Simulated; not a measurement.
Species: Re III. Configuration: [Kr] 4d10 4f14 5s1.5 5p6 5d5 6s0.5 (fractional occupations, a model configuration). Method: scalar-relativistic Kohn-Sham, PBEsol, spin-polarised, spherical densities, finite nucleus; open shells are filled with parallel spins first (spin-orbit coupling, left out, can overturn this in heavy ions); Fermi nuclear charge, rms radius 5.3698 fm; computed with a radial shooting solver on a logarithmic mesh with Libxc functionals.

X-ray form factor f0, the Fourier transform of the density (f0(0) = 73):

sin(theta)/lambda (1/angstrom)  f0 (electrons)
0.05                                    72.210
0.1                                     70.033
0.15                                    66.924
0.2                                     63.369
0.25                                    59.725
0.3                                     56.196
0.4                                     49.787
0.5                                     44.305
0.6                                     39.614
0.8                                     31.987
1                                       26.144
1.25                                    20.979
1.5                                     17.703
2                                       13.992

The calculation behind this took 0.39 s of wall time on one thread (processor not recorded).
